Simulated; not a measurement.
Consider the substitution at a C–C bond: `FCCCOCF` + `OC(F)(F)F` → `FCCOC(F)(F)F` + `COCF`.

Program: an electronic-structure code. Geometries: PBE0-D4/def2-TZVP. ΔE: electronic, gas phase. CCSD(T)/CBS adds triple-zeta CCSD(T) − MP2 to the extrapolated MP2 energy (def2 sets, frozen cores). One conformer a species, not always the lowest.

`FCCCOCF`:

```xyz
15

F    -0.347    2.667   -0.501
C     0.629    1.688   -0.622
C     0.591    0.772    0.574
C    -0.718    0.013    0.697
O    -1.004   -0.796   -0.436
C    -0.464   -2.044   -0.431
F     0.891   -2.022   -0.736
H     0.434    1.138   -1.546
H     1.596    2.193   -0.700
H     1.428    0.073    0.502
H     0.733    1.364    1.485
H    -0.713   -0.611    1.600
H    -1.549    0.716    0.773
H    -0.547   -2.526    0.552
H    -0.959   -2.625   -1.211
```

`OC(F)(F)F`:

```xyz
6

O     0.454   -0.901    0.415
C    -0.212    0.092   -0.192
F    -0.841    0.890    0.682
F    -1.111   -0.439   -0.999
F     0.597    0.880   -0.913
H     1.113   -0.522    1.007
```

`FCCOC(F)(F)F`:

Cartesian coordinates in Å:
```
F 0.978 -2.232 1.219
C 1.071 -0.979 0.652
C -0.304 -0.350 0.678
O -0.211 1.003 0.223
C -0.649 1.244 -1.016
F -0.428 2.516 -1.295
F -0.027 0.493 -1.940
F -1.959 1.002 -1.155
H 1.442 -1.084 -0.370
H 1.776 -0.381 1.236
H -1.008 -0.920 0.069
H -0.682 -0.311 1.700
```

`COCF`:

Cartesian coordinates in Å:
```
C -0.764 0.811 0.371
O -0.528 -0.195 -0.595
C 0.695 -0.787 -0.490
F 0.777 -1.578 0.642
H 0.028 1.569 0.344
H -1.715 1.276 0.119
H -0.822 0.388 1.377
H 1.506 -0.049 -0.408
H 0.823 -1.436 -1.358
```

```csv
species,CCSD(T)/def2-TZVPP energy (Eh)
`FCCCOCF`,-431.54845
`OC(F)(F)F`,-413.01450
`FCCOC(F)(F)F`,-590.61220
`COCF`,-253.92916
```

Task: Work out ΔE.

Result: ΔE = (-590.61220) + (-253.92916) − (-431.54845) − (-413.01450) = 0.02159 Eh = +56.7 kJ/mol. CCSD(T)/CBS gives +57.9 kJ/mol.

Largest T1 diagnostic among the species: 0.011.

The D4 term adds +3.2 kJ/mol with B3LYP and +1.9 kJ/mol with PBE0; it sums over pairs of atoms, weighted by their polarisabilities, and B3LYP, whose exchange is more repulsive, gets the larger term. In def2-TZVPP, CCSD(T) changes the Hartree–Fock value by +12.8 kJ/mol (the triples alone add +0.9 kJ/mol) and MP2 changes it by +18.6 kJ/mol.

B3LYP here is the variant with VWN-RPA as its local correlation; programs differ in this.

Wall-clock times of runs on species here (6 to 15 atoms): PBE0-D4/def2-TZVPP single point (4 runs), 1.4 to 3.3 s each on 2 to 4 threads, plus one NVIDIA H100 GPU for 2 of the runs; PBE0-D4/def2-TZVP relaxation (4 runs), 11 to 36 s each on 2 to 4 threads, plus one NVIDIA H100 GPU for 2 of the runs; CCSD(T)/def2-TZVPP single point (4 runs), 8.5 to 43 s each on 2 to 4 threads, plus one NVIDIA H100 GPU for 2 of the runs; PBE0-D4/def2-TZVP vibrational analysis (2 runs), 52 to 60 s each on 2 to 4 threads. They ran on AMD EPYC 7R13 or Arm Neoverse V1 (where recorded). Some hosts and some GPUs were shared, and the program was a development build.
